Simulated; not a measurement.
Isolated molecules relaxed with PBE0-D4/def2-TZVP; ΔE leaves out vibrations. CCSD(T)/CBS is the MP2 limit (def2-TZVPP, def2-QZVPP) plus CCSD(T) − MP2 in def2-TZVPP, frozen cores. Functionals use def2-TZVPP. For Se outer-core shells are correlated without core-valence functions, which leaves a few kJ/mol of doubt a bond. Scalar relativity is left out up to krypton. One conformer a species, not always the lowest.

`CC(O)O[SiH3]` + H₂Se → `CC(O)[SeH]` + `O[SiH3]`  (substitution at a C–O bond)

`CC(O)O[SiH3]`:

Cartesian coordinates in Å:
```
C -1.123 0.343 -1.151
C -0.430 0.680 0.144
O -0.406 2.063 0.265
O 0.900 0.202 0.155
Si 1.344 -1.310 0.626
H -0.568 0.785 -1.980
H -2.138 0.743 -1.147
H -1.171 -0.739 -1.289
H -0.964 0.230 0.999
H 0.093 2.284 1.057
H 0.719 -1.640 1.938
H 0.923 -2.344 -0.358
H 2.820 -1.296 0.740
```

H₂Se:

Z-matrix (Å, degrees):
```
Se
H 1 1.467
H 1 1.467 2 91.2
```

`CC(O)[SeH]`:

```xyz
10

C     0.077    0.375   -0.930
C    -0.126   -0.552    0.247
O    -1.192   -0.144    1.068
Se    1.475   -0.719    1.357
H     0.903    0.039   -1.557
H    -0.829    0.403   -1.547
H     0.287    1.390   -0.586
H    -0.276   -1.582   -0.104
H    -1.942    0.061    0.500
H     1.624    0.730    1.552
```

`O[SiH3]`:

Z-matrix (Å, degrees):
```
Si
O 1 1.648
H 1 1.489 2 111.7
H 1 1.489 2 111.7 3 120.9
H 1 1.481 2 105.9 3 -119.6
H 2 0.957 1 117.9 3 -60.5
```

```
             level  ΔE (eV)
           ωB97X-V     0.11
            B2PLYP     0.05
CCSD(T)/def2-TZVPP     0.04
     MP2/CBS(def2)    -0.09
```

(1) What does CCSD(T)/CBS give? (An estimate is asked.)

Largest T1 diagnostic among the species: 0.011.

## Answers

(1) Computed: 0.00 eV. The listed levels differ from it by 0.11, 0.05, 0.04, -0.09 eV.

In def2-TZVPP, CCSD(T) changes the Hartree–Fock value by −0.17 eV (the triples alone add −0.02 eV) and MP2 changes it by −0.26 eV.

CCSD(T)/CBS has its own doubt, a few kJ/mol and more with outer-core shells, so smaller differences from it don't rank the levels.

Wall times of runs on species here (3 to 13 atoms): PBE0-D4/def2-TZVPP single point (4 runs), 0.56 to 3 s each on 2 to 4 threads; wB97X-V/def2-TZVPP single point (4 runs), 1.3 to 8 s each on 2 to 4 threads; CCSD(T)/def2-QZVPP single point, 7.5 s on 2 threads; PBE0-D4/def2-TZVP relaxation (4 runs), 3.7 to 27 s each on 2 to 4 threads; MP2/def2-QZVPP single point (3 runs), 4.3 to 25 s each on 2 to 4 threads; CCSD(T)/def2-TZVPP single point (4 runs), 1.4 s to 3.7 min each on 2 to 4 threads. They ran on AMD EPYC 7R13 or Arm Neoverse V2 (where recorded). Some hosts were shared, so the times are rough. The program was a development build.
